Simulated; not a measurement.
All-electron atom: Lr in [Rn] 5f14 7s2 7p1.

Method: scalar-relativistic Kohn-Sham, PBE, spin-polarised, spherical densities, point nucleus; open shells are filled with parallel spins first (spin-orbit coupling, left out, can overturn this in heavy ions); computed with a radial shooting solver on a logarithmic mesh with Libxc functionals.

Energy parts (eV):
part                       energy
total                 -1021766.31
kinetic                1280337.90
electron-nucleus      -2659374.16
Hartree                 373125.61
exchange-correlation    -15855.66

Orbitals (lengths in bohr, moments of r in powers of bohr; r(max) is where P^2 peaks):
\begin{tabular}{lrrrrr}
orbital & occ. & eigenvalue (eV) & <1/r> & <r> & r(max) \\ \hline
1s up & 1 & -154353.5 & 154.8 & 0.01138 & 0.006451 \\
1s down & 1 & -154353.5 & 154.8 & 0.01138 & 0.006451 \\
2s up & 1 & -30202.50 & 36.47 & 0.04776 & 0.04001 \\
2s down & 1 & -30202.50 & 36.47 & 0.04776 & 0.04001 \\
2p up & 3 & -23829.23 & 27.99 & 0.04634 & 0.03566 \\
2p down & 3 & -23829.23 & 27.99 & 0.04634 & 0.03566 \\
3s up & 1 & -7889.817 & 13.22 & 0.1238 & 0.1145 \\
3s down & 1 & -7889.816 & 13.22 & 0.1238 & 0.1145 \\
3p up & 3 & -6167.343 & 10.90 & 0.1312 & 0.1206 \\
3p down & 3 & -6167.342 & 10.90 & 0.1312 & 0.1206 \\
3d up & 5 & -4949.189 & 9.951 & 0.1202 & 0.09921 \\
3d down & 5 & -4949.188 & 9.951 & 0.1202 & 0.09921 \\
4s up & 1 & -2138.494 & 5.788 & 0.2653 & 0.2538 \\
4s down & 1 & -2138.492 & 5.788 & 0.2653 & 0.2538 \\
4p up & 3 & -1579.879 & 4.888 & 0.2917 & 0.2777 \\
4p down & 3 & -1579.877 & 4.888 & 0.2917 & 0.2777 \\
4d up & 5 & -1115.538 & 4.401 & 0.3012 & 0.2801 \\
4d down & 5 & -1115.536 & 4.401 & 0.3012 & 0.2801 \\
4f up & 7 & -655.1380 & 4.059 & 0.2897 & 0.2385 \\
4f down & 7 & -655.1360 & 4.059 & 0.2897 & 0.2385 \\
5s up & 1 & -502.2317 & 2.694 & 0.5343 & 0.5133 \\
5s down & 1 & -502.2277 & 2.694 & 0.5343 & 0.5133 \\
5p up & 3 & -321.8341 & 2.259 & 0.6104 & 0.5789 \\
5p down & 3 & -321.8310 & 2.259 & 0.6104 & 0.5789 \\
5d up & 5 & -160.5510 & 1.903 & 0.7021 & 0.6430 \\
5d down & 5 & -160.5467 & 1.903 & 0.7020 & 0.6430 \\
6s up & 1 & -73.6508 & 1.141 & 1.170 & 1.069 \\
6s down & 1 & -73.6311 & 1.141 & 1.170 & 1.069 \\
6p up & 3 & -32.3095 & 0.8605 & 1.503 & 1.315 \\
6p down & 3 & -32.2859 & 0.8608 & 1.502 & 1.315 \\
5f up & 7 & -14.2788 & 1.346 & 0.9902 & 0.7626 \\
5f down & 7 & -14.2661 & 1.347 & 0.9896 & 0.7625 \\
7s up & 1 & -6.7124 & 0.3725 & 3.355 & 2.847 \\
7s down & 1 & -6.3305 & 0.3797 & 3.300 & 2.805 \\
6d up & 0 & -3.0267 & 0.4478 & 2.938 & 2.035 \\
6d down & 0 & -2.7713 & 0.4616 & 2.833 & 2.014 \\
7p up & 1 & -2.1115 & 0.2396 & 5.148 & 4.265 \\
7p down & 0 & -1.5362 & 0.2416 & 5.118 & 4.238 \\
\end{tabular}

The highest occupied level is 7p up at -2.112 eV. The configuration is held as typed, so some empty levels lie below it. The density falls to 0.001 e/bohr^3 at r = 5.28 bohr. Spin moment in Bohr magnetons: 1. For comparison, the ionisation energy in NIST's Atomic Spectra Database is 4.96 eV (measured). In exact Kohn-Sham theory the highest level is minus the ionisation energy, but local and semilocal functionals leave it too shallow, through self-interaction and a potential that decays too fast; potentials with the right tail come closer. Summed over all electrons, <r^2> = 102.8 bohr^2, which gives a Langevin (diamagnetic) susceptibility term of -81.4 x 10^-6 cm^3/mol.

Run on one thread of a shared host, so times are rough (Arm Neoverse N1): 0.56 s of CPU time, 0.56 s wall, 15 iterations on 2728 mesh points.
